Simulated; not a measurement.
```yaml
crystal:
  periodic: [false, false, false]
  atoms:
    - {symbol: N, position_ang: [-0.638720, -0.573752, 1.375363]}
    - {symbol: C, position_ang: [-0.126007, -0.205991, 0.372260]}
    - {symbol: O, position_ang: [1.013432, -0.747581, -0.235731]}
    - {symbol: B, position_ang: [0.468391, 0.259083, -0.836846]}
    - {symbol: Br, position_ang: [0.744962, 1.239095, -2.310508]}
    - {symbol: H, position_ang: [-1.421642, -0.032292, 1.591111]}
basis:
  gaussian: {orbitals: cc-pVTZ-PP}
hamiltonian: {xc: {name: wB97X}}
output: {forces: true}
```

```sh
$ dft run in.yaml --threads 2 --pin off --events-out ev --progress --plain --max-ram 4352MiB
```

Shortened log:

```
Functional definition: wB97X
Error: <dir> the basis set cc-pVTZ-PP has no functions for N
```

**Question.** What is wrong with this run?

**Answer.** The basis set is misnamed or doesn't suit the job. The input was rejected before any iteration.
